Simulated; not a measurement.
Reactions of `[NH2][Al]([OH])[CH]=O`.

Program: an electronic-structure code. Geometries: PBE0-D4/def2-TZVP. ΔE: electronic, gas phase. CBS: MP2 limit from def2 TZ/QZ plus the TZ coupled-cluster correction, frozen cores. This one scheme is used for every species. DFT in def2-TZVPP. For Se outer-core shells are correlated without core-valence functions, which leaves a few kJ/mol of doubt a bond. Scalar relativity is left out up to krypton. Each species was taken in one conformer, which may not be the lowest.

| reaction | B2PLYP (kcal/mol) | CCSD(T)/CBS(def2) (kcal/mol) |
| --- | --- | --- |
| `[NH2][Al]([OH])[CH]=O` + H₂Se → `O=C[SeH]` + `[NH2][AlH][OH]` | -5.0 | -3.3 |
| `[NH2][Al]([OH])[CH]=O` + `CBO` → `CBOC=O` + `[NH2][AlH][OH]` | -5.4 | -4.0 |
| `[NH2][Al]([OH])[CH]=O` + `C=N` → `C=[N][Al]([NH2])[OH]` + `C=O` | -17.8 | -17.0 |
| `[NH2][Al]([OH])[CH]=O` + `NCC1CO1` → `[NH2][Al]([NH2])[OH]` + `O=CCC1CO1` | -38.9 | -39.4 |

Largest T1 diagnostic: 0.015, for `C=O`.

Wall-clock times of runs on species here: PBE0-D4/def2-TZVP vibrational analysis (10 runs), 4 s to 3 min each. They ran on 2 to 4 threads of various AMD EPYC, Arm Neoverse and Intel Xeon processors (where recorded). Some shared hosts; development build.
